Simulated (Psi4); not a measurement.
Here is a job for Psi4. It optimises O2 as a closed-shell singlet, an excited state: the ground state is a triplet.
```
memory 2 GB

molecule {
0 1
O    -0.04919266   -0.04187090   -0.75451405
O     0.15204196    0.02904028    0.56625214
}

set {
  basis 6-311g**
}

optimize('b3lyp')
print_variables()
```

**Question.** Estimate the number of basis functions that Psi4 1.11 with B3LYP/6-311G** returns for this input.

**Answer.** 36

**Question.** What is the nuclear repulsion energy at the optimised geometry (B3LYP/6-311G**)?

**Answer.** 28.0715 Eh
